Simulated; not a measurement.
Problem. Coulomb parameter of the 5f shell of neutral berkelium in the model configuration [Rn] 5f7 7s2 7p2, as a second difference U = [E(n + 0.25) + E(n - 0.25) - 2 E(n)] / (0.25)^2 with all orbitals relaxed. "Bare": the charge of the atom changes with n. "Screened": the 7p shell takes up the change at fixed total charge, which measures U(5f,5f) + U(7p,7p) - 2 U(5f,7p). Method: scalar-relativistic Kohn-Sham, PBE, spin-unpolarised, spherical densities, point nucleus; computed with a radial shooting solver on a logarithmic mesh with Libxc functionals. Estimate both.

Solution. U(bare) = 12.206 eV, U(screened by 7p) = 6.393 eV, against the Slater integral F0(5f,5f) = 21.977 eV with frozen orbitals. The step up makes a negative ion, whose loosely bound charge lowers the bare value.

Run times: 5 timed runs behind this took 0.25 to 0.27 s of wall time each (median 0.26 s), on one thread (processor not recorded).
